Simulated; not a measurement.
Species: Cf. Configuration: [Rn] 5f10 7s2 (the NIST ground configuration).

Method: scalar-relativistic Kohn-Sham, PBE, spin-unpolarised, spherical densities, finite nucleus; Fermi nuclear charge, rms radius 5.84 fm (estimated from 0.836 A^(1/3) + 0.57 fm); computed with a radial shooting solver on a logarithmic mesh with Libxc functionals.

Energy parts (hartree):
| part | energy |
|---|---|
| total | -32912.9520 |
| kinetic | 39784.2235 |
| electron-nucleus | -84311.4599 |
| Hartree | 12144.1424 |
| exchange-correlation | -529.8580 |

Orbitals (lengths in bohr, moments of r in powers of bohr; <r^-3> diverges for s and p1/2; r(max) is where P^2 peaks):
orbital  occ.  eigenvalue (hartree)   <1/r>    r(max)  <r^-3>
1s          2             -4979.024   138.0  0.007212       -
2s          2             -954.2903   32.58   0.04370       -
2p          6             -774.2292   26.21   0.03806   62450
3s          2             -245.7451   11.94    0.1242       -
3p          6             -196.4778   10.17    0.1286   15530
3d         10             -157.7453   9.355    0.1055    1623
4s          2             -64.84194   5.229    0.2757       -
4p          6             -48.78576   4.520    0.2978    4223
4d         10             -34.03815   4.080    0.3003   407.2
4f         14             -18.93449   3.742    0.2577   93.37
5s          2             -14.74955   2.407    0.5636       -
5p          6              -9.63796   2.054    0.6296    1070
5d         10              -4.64831   1.721    0.7036   86.09
5f         10              -0.15044   1.133    0.8706   9.587
6s          2              -2.06116   1.017     1.187       -
6p          6              -0.88804  0.7787     1.445   157.0
7s          2              -0.14566  0.3160     3.293       -

The highest occupied level is 7s at -3.964 eV. For comparison, the ionisation energy in NIST's Atomic Spectra Database is 6.282 eV (measured). In exact Kohn-Sham theory the highest level is minus the ionisation energy, but local and semilocal functionals leave it too shallow, through self-interaction and a potential that decays too fast; potentials with the right tail come closer. The density falls to 0.001 e/bohr^3 at r = 5.08 bohr. The electron density at the nucleus is 1.149e+07 e/bohr^3 (large components only).

Beside tabulated values, note that spin-unpolarised runs miss the spin-polarisation part of the exchange energy of open shells, and scalar-relativistic runs lack spin-orbit coupling.

Cost: the calculation behind this needed 0.19 s of wall time on one thread (processor not recorded).
